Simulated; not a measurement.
Tetracyanoporphyrin complexes: gap (eV) at several levels, gas phase, relaxed structures. HOMO and LUMO are taken over both spins. Singlets are spin-restricted. Names give formal oxidation states. The structures are stationary points that may keep the symmetry of their start. Remarks come from the PBE and PBE0 runs and from stability tests at other levels; not every state was tested.

| species | state | geometry | PBE-D4/def2-SVP | r2SCAN-D4/def2-SVP | PBE0-D4/def2-SVP | remarks |
| --- | --- | --- | --- | --- | --- | --- |
| MnN tetracyanoporphyrin (C24H8MnN9) | singlet | r2SCAN-D4/def2-SVP | 1.01 | 1.56 | 3.00 | restricted SCF unstable in HF |
| CrCl tetracyanoporphyrin (C24H8ClCrN8) | quartet | PBE-D4/def2-SVP | 1.25 | 1.76 | 2.87 | – |

(1) Estimate the rows for MnCl tetracyanoporphyrin (C24H8ClMnN8) (quintet, r2SCAN-D4/def2-SVP geometry).

(1) 
```tsv
species	state	geometry	PBE-D4/def2-SVP	r2SCAN-D4/def2-SVP	PBE0-D4/def2-SVP
MnCl tetracyanoporphyrin (C24H8ClMnN8)	quintet	r2SCAN-D4/def2-SVP	0.74	0.98	2.63
```

Over the 3 species that have every level, the mean is 1.00 at PBE-D4/def2-SVP, 1.44 at r2SCAN-D4/def2-SVP, 2.83 at PBE0-D4/def2-SVP. Orbital gaps grow with the share of exact exchange and aren't one observable across functionals.

Cost: 22 timed runs behind this (inputs of 42 atoms) took 3.9 to 81 s of wall time each (median 11 s), on one NVIDIA H100 GPU, with 2 threads of AMD EPYC 7R13. The hosts and some GPUs were shared with other jobs. The program was a development build.
